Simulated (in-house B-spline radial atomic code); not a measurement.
Checks on a self-consistent run for the americium ion Am²⁺, [Ne] 3s2 (3p1/2)2 (3p3/2)3 (3d3/2)3 (3d5/2)6 4s2 4p6 4d10 4f14 5s2 5p6 5d10 5f7 6s2 6p6 7s2. Method: Dirac-Hartree-Fock, average of the jj configuration, Fermi nucleus of rms radius 5.9048 fm. Calculated with a radial B-spline atomic code at the basis-set limit.

```csv
orbital,q,ε (Eh),<1/r>,<r²>,small-component weight
1s1/2,2,-4637.83272,129.769,0.000239002,0.13723
2s1/2,2,-891.60952,33.0904,0.00349263,0.032623
2p1/2,2,-860.37878,33.0321,0.00239156,0.032773
2p3/2,4,-694.74377,23.6529,0.00355284,0.027329
3s1/2,2,-234.36104,12.0754,0.0223937,0.011382
3p1/2,2,-220.34651,11.9723,0.0200521,0.011327
3p3/2,3,-181.48522,9.47676,0.0261776,0.009726
3d3/2,3,-159.77008,9.34991,0.0196167,0.0095577
3d5/2,6,-151.82623,8.90489,0.0209027,0.0092453
4s1/2,2,-64.47592,5.21782,0.101558,0.0042384
4p1/2,2,-57.96307,5.11422,0.100571,0.0041457
4p3/2,4,-47.14533,4.30621,0.125159,0.0036249
4d3/2,4,-36.79084,4.13876,0.12214,0.0034165
4d5/2,6,-34.84482,3.93977,0.12983,0.0032182
4f5/2,6,-21.11927,3.70569,0.117935,0.0028935
4f7/2,8,-20.61824,3.6464,0.121156,0.0028416
5s1/2,2,-16.01078,2.33472,0.424835,0.0013969
5p1/2,2,-13.27016,2.22888,0.455649,0.0013051
5p3/2,4,-10.55692,1.92407,0.565265,0.0011083
5d3/2,4,-6.38858,1.71343,0.689333,0.00091065
5d5/2,6,-5.97151,1.64376,0.734114,0.0008538
5f5/2,3,-1.48164,1.2085,1.38068,0.00049175
5f7/2,4,-1.42743,1.18373,1.43824,0.00047482
6s1/2,2,-3.24431,0.995858,2.01147,0.00035101
6p1/2,2,-2.30899,0.90102,2.4259,0.00029435
6p3/2,4,-1.80580,0.766289,3.18278,0.00022399
7s1/2,2,-0.73491,0.384837,11.8345,5.953e-05
```

Electron-electron repulsion V_ee = 10477.3672 hartree.

Problem. What total energy follows from the eigenvalues?

Solution. The eigenvalues count the repulsion twice, so E = Σqε - V_ee = -19676.236 - 10477.367 = -30153.603 hartree; the run printed -30153.603.

Problem. Does the Dirac virial theorem hold?

Solution. For a point nucleus E = -2c²Σq·w, with w the small-component weight. Here Σq·w = 0.80193 and c = 137.0360, so the ratio E/(-2c²Σq·w) is 1.001165; the finite nucleus accounts for the departure from 1.

Problem. What diamagnetic shielding (Lamb formula) and susceptibility (Langevin formula) do the radii give?

Solution. σ = (α²/3)Σq<1/r> = 823.415/(3·137.036²) = 14616 ppm, and χ = -0.79199×10⁻⁶·Σq<r²> = -55.9×10⁻⁶ cm³/mol with Σq<r²> = 70.577 bohr². Both are non-relativistic formulas without the paramagnetism of open shells; for so heavy an element the full relativistic shielding is larger by tens of per cent and can be twice as large.

The calculation behind this took 2 s of wall time on one thread (processor not recorded).
